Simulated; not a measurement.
Ba II, configuration [Xe] 6s1 (the NIST ground configuration).

Method: Dirac Kohn-Sham, PBEsol, spin-unpolarised, spherical densities, finite nucleus; Fermi nuclear charge, rms radius 4.8378 fm; computed with a radial shooting solver on a logarithmic mesh with Libxc functionals.

Energy parts (hartree):
total: -8135.5881
kinetic: 8683.4634
electron-nucleus: -19776.9558
Hartree: 3152.7192
exchange-correlation: -194.8149

Orbitals (lengths in bohr, moments of r in powers of bohr):
| orbital | occ. | eigenvalue (hartree) | <r> |
|---|---|---|---|
| 1s1/2 | 2 | -1367.600 | 0.02559 |
| 2s1/2 | 2 | -216.2734 | 0.1093 |
| 2p1/2 | 2 | -203.7715 | 0.09195 |
| 2p3/2 | 4 | -189.7532 | 0.09795 |
| 3s1/2 | 2 | -45.81195 | 0.2918 |
| 3p1/2 | 2 | -40.56086 | 0.2817 |
| 3p3/2 | 4 | -37.85174 | 0.2936 |
| 3d3/2 | 4 | -28.62693 | 0.2645 |
| 3d5/2 | 6 | -28.04918 | 0.2682 |
| 4s1/2 | 2 | -9.15151 | 0.6741 |
| 4p1/2 | 2 | -7.24259 | 0.6970 |
| 4p3/2 | 4 | -6.67626 | 0.7244 |
| 4d3/2 | 4 | -3.55708 | 0.7950 |
| 4d5/2 | 6 | -3.46086 | 0.8050 |
| 5s1/2 | 2 | -1.44584 | 1.636 |
| 5p1/2 | 2 | -0.94940 | 1.854 |
| 5p3/2 | 4 | -0.87206 | 1.937 |
| 6s1/2 | 1 | -0.27877 | 4.317 |

The highest occupied level is 6s1/2 at -7.586 eV. The electron density at the nucleus is 3.223e+05 e/bohr^3.

The calculation behind this took 0.16 s on one thread (processor not recorded).
